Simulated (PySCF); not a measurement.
C6H12SSi2.
Numbering: `[CH2:1]=[C:2]([CH3:3])[Si@@H:4]([C:5]#[C:6][SiH3:7])[S:8][CH3:9]` (hydrogens: H10, H11 on C1; H12, H13, H14 on C3; H15 on Si4; H16, H17, H18 on Si7; H19, H20, H21 on C9)

All values: PBE0/pcSseg-1 (PySCF, non-relativistic), on one gas-phase PBE0-D3(BJ)/def2-SVP geometry that isn't relaxed in the solvent. The solvent is an IEF-PCM continuum (Bondi radii, 1.10 Å for H, scaled by 1.2). Specific hydrogen bonds and non-electrostatic terms are outside this model.

Gas phase at PBE0/pcSseg-1: HOMO -6.93 eV, LUMO -0.96 eV, dipole 2.02 D.

Task: What does the continuum do to the energy, the frontier levels and the dipole at PBE0/pcSseg-1 in chloroform and dimethylsulfoxide?

Result: 
```
          solvent      ε  E(solvent) − E(gas) (kcal/mol)  polarisation term (kcal/mol)  distortion of the solute (kcal/mol)  HOMO (eV)  LUMO (eV)  dipole (D)
       chloroform  4.711                           -2.61                         -2.87                                 0.26      -7.03      -0.97        2.51
dimethylsulfoxide  46.83                           -3.68                         -4.23                                 0.55      -7.09      -1.00        2.75
```

The polarisation term is half the interaction of the solute with the surface charges that it induces; the rest is the cost of distorting the solute's density. The sum is the electrostatic part of solvation alone. From chloroform to dimethylsulfoxide the lowering changes by a factor 1.41, Onsager's factor (ε − 1)/(2ε + 1) by 1.36 and ε itself by 9.9.

Task: Which radius a makes the point-dipole formula ΔE = −[(ε − 1)/(2ε + 1)]·μ²/a³ give the value in dimethylsulfoxide, with the gas-phase dipole?

Result: μ = 0.795 au and |ΔE| = 0.00587 Eh give a = 1.98 Å; the farthest nucleus lies 5.23 Å from the centroid of the nuclei, so such a sphere wouldn't even hold the nuclei. The formula assumes a rigid point dipole at the centre of a sphere.

Task: Which Mulliken charges (PBE0/pcSseg-1) respond most in chloroform (means over atoms taken as equivalent)?

Result: 
| atoms | environment | gas (e) | solvent (e) | change |
| --- | --- | --- | --- | --- |
| S8 | sulfur bonded to C and Si | -0.284 | -0.325 | -0.041 |
| C5 | alkyne carbon | -0.261 | -0.273 | -0.012 |
| H10 | vinylic hydrogen | +0.114 | +0.126 | +0.012 |
| C1 | terminal =CH2 carbon | -0.096 | -0.106 | -0.010 |
| H19/H20/H21 | methyl hydrogen | +0.162 | +0.170 | +0.008 |
| H15 | Si–H hydrogen | -0.041 | -0.036 | +0.005 |
| H12/H13/H14 | methyl hydrogen | +0.130 | +0.135 | +0.005 |
| C6 | alkyne carbon | -0.326 | -0.331 | -0.005 |

Task: How do the nuclear quadrupole coupling constants eQVzz/h respond in chloroform?

Result: 
```
  nucleus  Q (barn)  gas (MHz)  solvent (MHz)  η gas  η solvent
33S at S8  -0.06781      36.25          35.24   0.83       0.83
```

Shape of the structure used: `[CH2:1]=[C:2]([CH3:3])[Si@@H:4]([C:5]#[C:6][SiH3:7])[S:8][CH3:9]`: C1–C2–Si4–C5 -4°, C2–Si4–S8–C9 -60°.

Cost: 3 timed runs behind this (PBE0/pcSseg-1 NMR shielding; inputs of 21 atoms) took 87 to 99 s of wall time each, on one thread of Arm Neoverse N1. The hosts were shared, so the times are rough.
